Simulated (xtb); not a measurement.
Cl₃OSi, charge -1, singlet, geometry from GFN2-xTB (a state made from the parent by changing its charge), atoms displaced at random by about 0.05 Å a coordinate. Base run: GFN1-xTB in xtb 6.7.1.

Here is a job for xtb.
```
$ xtb mol.xyz --gfn 1 --chrg -1 --opt --json

# file mol.xyz
5

O     -0.01523887     0.00709194     1.97131491
Si    -0.01649774     0.00202995     0.50705823
Cl     1.75155754    -0.61056991    -0.45376198
Cl    -0.35005681     1.87453432    -0.48465002
Cl    -1.46933498    -1.15230757    -0.53319816
```

Variants of this job, named by their change:

| change | ΔE vs base (kcal/mol) | optimiser steps |
|---|---|---|
| base | 0.000 | 7 |
| opt level = sloppy | 0.000 | 7 |
| opt level = tight | 0.000 | 7 |
| opt level = lax | 0.000 | 7 |
| engine = inertial | -0.005 | - |
| opt level = vtight | 0.000 | 9 |
| alpb = ether | (withheld) | 7 |
| engine = lbfgs | -0.012 | - |
| alpb = dmso | (withheld) | 7 |
| opt level = crude | 0.067 | 4 |

Task: What belongs in the gaps?

Result: 
- alpb = ether, ΔE vs base (kcal/mol): -39.97
- alpb = dmso, ΔE vs base (kcal/mol): -49.63
